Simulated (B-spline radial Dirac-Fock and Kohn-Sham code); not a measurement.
Characteristic X-ray lines: Bk⁷⁹⁺

System: the Bk⁷⁹⁺ ion, [Ne] 3s2 3p6.

Level of theory: Dirac-Fock (average of configuration) total-energy differences with a finite nucleus, the Breit interaction including its frequency dependence, and self-energy and vacuum-polarisation corrections; an atomic code on a B-spline grid. A line energy is the difference of two single-hole energies; the list is a selection of electric-dipole transitions between resolved j subshells. Correlation energy is missing from these numbers.

```csv
line,energy (eV),wavelength (Å)
Kβ1 (K-M3),127783.5,0.097027
Kβ3 (K-M2),126442.5,0.098056
Kα1 (K-L3),112361.5,0.11034
Kα2 (K-L2),107343.0,0.11550
Lβ3 (L1-M3),21268.0,0.58296
Lβ4 (L1-M2),19926.9,0.62219
Lη (L2-M1),18763.7,0.66077
Lℓ (L3-M1),13745.2,0.90202
```

Values without a named source are computed, but for edge energies of neutral atoms, which are taken from tables.
